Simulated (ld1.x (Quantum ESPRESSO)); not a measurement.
Building the TM semilocal potential for La (LDA (PZ), scalar-relativistic).

```
Element                 : lanthanum
Generator               : ld1.x (Quantum ESPRESSO) 7.5
Type                    : norm-conserving Troullier–Martins (semilocal form)
Functional              : LDA (PZ)
Relativity              : scalar-relativistic
Frozen core             : [Kr] 4d10
Valence charge          : 11
Reference configuration : 4f0 5s2 5p6 5d1 6s2 6p0
Partial waves           : 5s (bound): rc 2.00 bohr; 5p (bound): rc 2.00 bohr; 4f (bound, empty): rc 1.30 bohr; 5d (bound): rc 2.70 bohr
Local potential         : the d channel
Core correction         : Bessel-smoothed model core, default radius (core density twice the valence density)
```

Occupied shells without a wave of their own: 6s. They enter only through the test configuration that unscreens the potential, and ld1.x also counts them in the model core charge.

(1) Estimate the cutoffs (Ry, on a coarse ladder) from which the occupation-weighted sum of valence levels, in a spherical-Bessel basis at the reference potential, stays within 10 and 1 mRy of its value at 400 Ry.

(2) Tests: 4f0 5s2 5p6 5d1 6s1 6p0; 4f0 5s2 5p6 5d1 6s0 6p0; 4f0 5s2 5p6 5d0 6s0 6p0; 4f0 5s2 5p6 5d1 6s1.5 6p0; 4f0 5s1 5p6 5d1 6s2 6p0; 4f0 5s2 5p6 5d0 6s2 6p0; 4f0 5s2 5p6 5d2 6s0 6p0. Which has the largest error in its energy relative to the reference configuration, and how large is it?

## Answers

(1) 40 Ry and 70 Ry. The cutoffs count occupied waves only; the empty 4f level needs 160 Ry at the loose tolerance.

(2) 4f0 5s2 5p6 5d0 6s0 6p0, with -1885 meV (all-electron minus pseudo) on +36.42 eV.

ld1.x takes every shell without a wave as core, so the model core holds the 6s electrons as well and exchange and correlation see them twice. This cancels in the reference configuration, but the file is broken for other ones, and its errors say nothing about a proper core correction.

Run time: the run behind this needed 2.4 s on one thread (processor not recorded).
